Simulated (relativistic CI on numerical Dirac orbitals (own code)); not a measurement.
**Line list: Electric-dipole lines, Cm⁴⁴⁺**

Method of calculation: Dirac-Coulomb-Breit CI, orbitals from a KLI potential per configuration, a model potential for QED, unscaled Slater integrals (own radial code, finite nucleus).

CI space (outside the closed core [Ar] 3d10): 4s²4p⁶4d¹⁰4f⁶, 4s²4p⁶4d⁹4f⁷, 4s²4p⁶4d¹⁰4f⁵5s, 4s²4p⁵4d¹⁰4f⁷, 4s²4p⁶4d¹⁰4f⁵5p, 4s²4p⁶4d¹⁰4f⁴5s², 4s²4p⁶4d¹⁰4f⁴5s5p, 4p⁶4d¹⁰4f⁸, 4s²4p⁶4d¹⁰4f⁵6p. Levels of other configurations are missing.

```csv
λ vac (Å),Lower,Upper,A (s⁻¹),E lower (Ry),E upper (Ry)
32.281,4s²4p⁶4d¹⁰4f⁶ ³P0 [1],4s²4p⁶4d⁹4f⁷ ⁵P°1 [381],1.60e+11,0.0000,28.2295
32.327,4s²4p⁶4d¹⁰4f⁶ ³P0 [1],4s²4p⁶4d⁹4f⁷ ⁷D°1 [375],3.29e+10,0.0000,28.1889
32.647,4s²4p⁶4d¹⁰4f⁶ ³P0 [1],4s²4p⁶4d⁹4f⁷ ⁵F°1 [355],6.62e+10,0.0000,27.9126
33.229,4s²4p⁶4d¹⁰4f⁶ ⁵D1 [2],4s²4p⁶4d⁹4f⁷ ³D°2 [397],2.01e+11,0.9466,28.3704
33.357,4s²4p⁶4d¹⁰4f⁶ ⁵D1 [2],4s²4p⁶4d⁹4f⁷ ³F°2 [385],5.61e+10,0.9466,28.2654
33.423,4s²4p⁶4d¹⁰4f⁶ ⁵D1 [2],4s²4p⁶4d⁹4f⁷ ³P°2 [378],3.35e+11,0.9466,28.2116
33.726,4s²4p⁶4d¹⁰4f⁶ ⁵D1 [2],4s²4p⁶4d⁹4f⁷ ⁷D°2 [359],1.85e+10,0.9466,27.9661
33.846,4s²4p⁶4d¹⁰4f⁶ ⁷F2 [3],4s²4p⁶4d⁹4f⁷ ³D°2 [397],1.76e+10,1.4463,28.3704
33.991,4s²4p⁶4d¹⁰4f⁶ ⁵D1 [2],4s²4p⁶4d⁹4f⁷ ³F°2 [346],7.80e+10,0.9466,27.7557
33.992,4s²4p⁶4d¹⁰4f⁶ ³H6 [4],4s²4p⁶4d⁹4f⁷ ⁵I°7 [395],3.37e+10,1.5531,28.3616
34.047,4s²4p⁶4d¹⁰4f⁶ ⁷F2 [3],4s²4p⁶4d⁹4f⁷ ³P°2 [378],2.27e+10,1.4463,28.2116
34.150,4s²4p⁶4d¹⁰4f⁶ ³H6 [4],4s²4p⁶4d⁹4f⁷ ⁷I°7 [383],3.24e+10,1.5531,28.2375
34.231,4s²4p⁶4d¹⁰4f⁶ ⁷F2 [3],4s²4p⁶4d⁹4f⁷ ³D°3 [368],2.74e+10,1.4463,28.0678
34.265,4s²4p⁶4d¹⁰4f⁶ ⁷F3 [5],4s²4p⁶4d⁹4f⁷ ³G°4 [389],2.26e+10,1.6876,28.2821
34.276,4s²4p⁶4d¹⁰4f⁶ ⁷F2 [3],4s²4p⁶4d⁹4f⁷ ⁵F°3 [364],3.50e+10,1.4463,28.0322
34.362,4s²4p⁶4d¹⁰4f⁶ ⁷F2 [3],4s²4p⁶4d⁹4f⁷ ⁷D°2 [359],1.58e+10,1.4463,27.9661
34.498,4s²4p⁶4d¹⁰4f⁶ ⁷F4 [6],4s²4p⁶4d⁹4f⁷ ⁵G°5 [384],2.11e+10,1.8497,28.2648
34.501,4s²4p⁶4d¹⁰4f⁶ ³H6 [4],4s²4p⁶4d⁹4f⁷ ⁵I°7 [360],9.17e+09,1.5531,27.9661
34.520,4s²4p⁶4d¹⁰4f⁶ ⁷F2 [3],4s²4p⁶4d⁹4f⁷ ³G°3 [352],1.75e+10,1.4463,27.8445
34.547,4s²4p⁶4d¹⁰4f⁶ ⁷F4 [6],4s²4p⁶4d⁹4f⁷ ³I°5 [380],1.59e+10,1.8497,28.2271
34.577,4s²4p⁶4d¹⁰4f⁶ ³H6 [4],4s²4p⁶4d⁹4f⁷ ³G°5 [354],6.20e+09,1.5531,27.9078
34.617,4s²4p⁶4d¹⁰4f⁶ ⁵G5 [7],4s²4p⁶4d⁹4f⁷ ⁷F°6 [379],9.88e+09,1.8955,28.2201
34.620,4s²4p⁶4d¹⁰4f⁶ ⁷F3 [5],4s²4p⁶4d⁹4f⁷ ³F°4 [362],1.51e+10,1.6876,28.0096
34.637,4s²4p⁶4d¹⁰4f⁶ ⁷F2 [3],4s²4p⁶4d⁹4f⁷ ³F°2 [346],1.81e+10,1.4463,27.7557
34.764,4s²4p⁶4d¹⁰4f⁶ ⁷F4 [6],4s²4p⁶4d⁹4f⁷ ⁷F°5 [367],6.89e+09,1.8497,28.0623
34.798,4s²4p⁶4d¹⁰4f⁶ ³H6 [4],4s²4p⁶4d⁹4f⁷ ³I°7 [345],1.22e+10,1.5531,27.7407
34.839,4s²4p⁶4d¹⁰4f⁶ ⁷F3 [5],4s²4p⁶4d⁹4f⁷ ³G°3 [352],1.09e+10,1.6876,27.8445
34.842,4s²4p⁶4d¹⁰4f⁶ ⁷F2 [3],4s²4p⁶4d⁹4f⁷ ⁵F°3 [337],2.15e+10,1.4463,27.6004
34.858,4s²4p⁶4d¹⁰4f⁶ ⁷F3 [5],4s²4p⁶4d⁹4f⁷ ³F°4 [351],1.05e+10,1.6876,27.8298
34.941,4s²4p⁶4d¹⁰4f⁶ ⁵G5 [7],4s²4p⁶4d⁹4f⁷ ⁵H°6 [361],2.17e+10,1.8955,27.9757
34.972,4s²4p⁶4d¹⁰4f⁶ ³H6 [4],4s²4p⁶4d⁹4f⁷ ⁵I°7 [339],1.28e+10,1.5531,27.6100
35.013,4s²4p⁶4d¹⁰4f⁶ ⁷F3 [5],4s²4p⁶4d⁹4f⁷ ⁵F°4 [343],3.85e+10,1.6876,27.7145
35.048,4s²4p⁶4d¹⁰4f⁶ ⁷F2 [3],4s²4p⁶4d⁹4f⁷ ⁵P°3 [331],1.46e+10,1.4463,27.4469
35.166,4s²4p⁶4d¹⁰4f⁶ ⁷F4 [6],4s²4p⁶4d⁹4f⁷ ⁵F°5 [347],1.05e+10,1.8497,27.7630
35.167,4s²4p⁶4d¹⁰4f⁶ ⁷F3 [5],4s²4p⁶4d⁹4f⁷ ⁵F°3 [337],1.11e+10,1.6876,27.6004
35.215,4s²4p⁶4d¹⁰4f⁶ ⁵D1 [2],4s²4p⁶4d⁹4f⁷ ⁵G°2 [306],1.49e+10,0.9466,26.8241
35.232,4s²4p⁶4d¹⁰4f⁶ ⁷F4 [6],4s²4p⁶4d⁹4f⁷ ⁵F°4 [343],1.10e+10,1.8497,27.7145
35.260,4s²4p⁶4d¹⁰4f⁶ ⁵G5 [7],4s²4p⁶4d⁹4f⁷ ³H°6 [344],4.96e+10,1.8955,27.7394
35.299,4s²4p⁶4d¹⁰4f⁶ ³H6 [4],4s²4p⁶4d⁹4f⁷ ³I°7 [328],8.30e+09,1.5531,27.3686
35.387,4s²4p⁶4d¹⁰4f⁶ ⁷F4 [6],4s²4p⁶4d⁹4f⁷ ⁵G°5 [338],1.50e+10,1.8497,27.6012
35.404,4s²4p⁶4d¹⁰4f⁶ ⁷F4 [13],4s²4p⁶4d⁹4f⁷ ⁵G°5 [400],1.17e+10,2.6548,28.3942
35.510,4s²4p⁶4d¹⁰4f⁶ ⁷F4 [6],4s²4p⁶4d⁹4f⁷ ³H°5 [333],1.69e+10,1.8497,27.5117
35.617,4s²4p⁶4d¹⁰4f⁶ ⁵G5 [7],4s²4p⁶4d⁹4f⁷ ⁵H°6 [332],5.95e+09,1.8955,27.4807
35.665,4s²4p⁶4d¹⁰4f⁶ ⁷F3 [5],4s²4p⁶4d⁹4f⁷ ⁵G°4 [318],8.42e+09,1.6876,27.2383
35.728,4s²4p⁶4d¹⁰4f⁶ ⁵L7 [14],4s²4p⁶4d⁹4f⁷ ⁷H°8 [376],7.64e+09,2.6835,28.1895
```

Terms are leading LS components. Brackets give the number of a level in order of energy, since labels repeat. The list gives strong lines, with weight on those to low levels, without lines whose two gauges differ by over a factor of 2.5, among the lowest 400 of 9685 levels, so that lines to higher ones, which can be the strongest, are missing. Levels whose partners in the same complex of configurations lie outside the list can be far off, and so can their lines. Rates are taken at the computed energies, electric ones in the length gauge.

At this charge energies of transitions that change n are usually good to better than 1 %, and those within a shell (Δn = 0) to a few per cent.

LS names give the leading component of a level, which can be under half, so a name can repeat, a term be missing and a line seem to break the LS rules.

Run time: the run behind this took 16 s (wall time) on one thread (processor not recorded).
